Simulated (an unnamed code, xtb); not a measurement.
**Two isomers of C3H7GeN**

Structure I is `CC#[C][GeH2][NH2]`, a singlet and structure II is `[H]/N=C\C=[CH]/[GeH3]`, a singlet. Both are isolated molecules in the gas phase, relaxed with B3LYP/def2-SVP; the shapes shown needn't be the lowest conformers.

I (Å):

```xyz
12

C     0.4899   -2.4685    0.8223
C     0.5032   -1.5353   -0.2982
C     0.5168   -0.7560   -1.2370
Ge    0.5026    0.4852   -2.6985
N    -0.9380    1.6426   -2.6945
H     0.5120   -3.5136    0.4713
H     1.3625   -2.3164    1.4790
H    -0.4173   -2.3408    1.4360
H     1.7731    1.3495   -2.6184
H     0.4372   -0.3095   -4.0146
H    -0.9749    2.2427   -1.8710
H    -1.8385    1.1707   -2.7724
```

II (Å):

```xyz
12

C    -0.1017   -0.5666   -3.0083
C    -1.0756    0.4785   -3.3564
C    -1.0642    1.7419   -2.8896
Ge    0.2251    2.5387   -1.6385
N    -0.0869   -1.7700   -3.4324
H    -0.8749   -1.9285   -4.0771
H     0.6986   -0.2732   -2.3058
H    -1.8634    0.1666   -4.0577
H    -1.8578    2.4132   -3.2387
H     0.2141    1.7986   -0.2855
H     1.6551    2.4982   -2.2148
H    -0.1906    4.0058   -1.4171
```

Runs give these differences E(II) − E(I): GFN2-xTB +24.6 kJ/mol; HF/STO-3G +87.4 kJ/mol (at GFN2-xTB geometries); r2SCAN-D4/def2-SVP +13.0 kJ/mol (at GFN2-xTB geometries).

Task: Estimate E(II) − E(I) at the level CCSD(T)/def2-SVP + ΔMP2/def2-TZVPP.

Result: Calculated at CCSD(T)/def2-SVP + ΔMP2/def2-TZVPP: E(II) − E(I) = +35.7 kJ/mol, so structure I lies lower.

Level by level:

| level | geometry | E(II) − E(I) (kJ/mol) | departure from the last row (kJ/mol) | job, with rough time for the two |
| --- | --- | --- | --- | --- |
| GFN2-xTB | GFN2-xTB | +24.6 | −11.1 | optimisation |
| HF/STO-3G | GFN2-xTB | +87.4 | +51.7 | single point, 0.71 s |
| r2SCAN-D4/def2-SVP | GFN2-xTB | +13.0 | −22.7 | single point, 4 s |
| B3LYP/def2-SVP | B3LYP/def2-SVP | +12.4 | −23.3 | optimisation, 44 s |
| HF/def2-SVP | B3LYP/def2-SVP | +34.1 | −1.5 | part of the CCSD(T) run |
| MP2/def2-SVP | B3LYP/def2-SVP | +36.7 | +1.0 | part of the CCSD(T) run |
| CCSD(T)/def2-SVP | B3LYP/def2-SVP | +14.5 | −21.2 | single point |
| CCSD(T)/def2-SVP + ΔMP2/def2-TZVPP | B3LYP/def2-SVP | +35.7 |  | single point, 65 s |

As drawn, II has 1 C=N, 1 C=C, 1 Ge–H in place of 1 C≡C, 1 Ge–N, 1 N–H.

The levels shown agree on the order. The largest departure from CCSD(T)/def2-SVP + ΔMP2/def2-TZVPP is that of HF/STO-3G, 51.7 kJ/mol. The last row adds to CCSD(T) the change of the MP2 difference between the two basis sets, here +21.2 kJ/mol, a large step that makes the value less sure.

With thermal terms from frequencies at re-optimised GFN2-xTB minima (ideal gas, soft modes damped towards free rotors, one conformer each, 298.15 K, 1 atm): the zero-point term adds −2.9 kJ/mol; ΔH is +29.3 and ΔG +36.6 kJ/mol.

The correlated steps freeze 13 core orbitals; the filled d shell of Ge is correlated, in a basis made for valence electrons. Codes used: unnamed code, xtb 6.7.1; the last row on 2 threads of Intel(R) Xeon(R) Processor @ 2.70GHz on a shared host.
